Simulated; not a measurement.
`[SiH3]CS[SiH3]` + `C=C[Si](N)(O)F` → `C=C[Si](N)(F)O[SiH3]` + `CS[SiH3]`  (ligand exchange at the Si–C bond)

Gas-phase electronic energies from the program, PBE0-D4/def2-TZVP geometries. CCSD(T)/CBS is the MP2 limit (def2-TZVPP, def2-QZVPP) plus CCSD(T) − MP2 in def2-TZVPP, frozen cores. Functionals use def2-TZVPP. Each species was taken in one conformer, which may not be the lowest.

```json
{"level": "PBE0-D4", "ΔE (kJ/mol)": "-102.2"}
{"level": "CCSD/def2-TZVPP", "ΔE (kJ/mol)": "-114.6"}
{"level": "HF/def2-QZVPP", "ΔE (kJ/mol)": "-140.8"}
{"level": "HF/CBS(def2)", "ΔE (kJ/mol)": "-141.1"}
```

What does CCSD(T)/CBS give? (An estimate is asked.)

The calculation gave: -110.3 kJ/mol. The listed levels differ from it by 8.1, -4.3, -30.5, -30.8 kJ/mol.

Largest T1 diagnostic among the species: 0.011.

From PBE to PBE0 (25 % exact exchange), in def2-TZVPP and without D4, ΔE moves by −6.7 kJ/mol. In def2-TZVPP, CCSD(T) changes the Hartree–Fock value by +28.2 kJ/mol (the triples alone add +4.3 kJ/mol) and MP2 changes it by +28.0 kJ/mol.

CCSD(T)/CBS has its own doubt, a few kJ/mol and more with outer-core shells, so smaller differences from it don't rank the levels.

Wall-clock times of runs on species here: PBE0-D4/def2-TZVP vibrational analysis (3 runs), 39 s to 3.8 min each. They ran on 4 threads of AMD EPYC 7B13 or Arm Neoverse V2 (where recorded). Some shared hosts; development build.
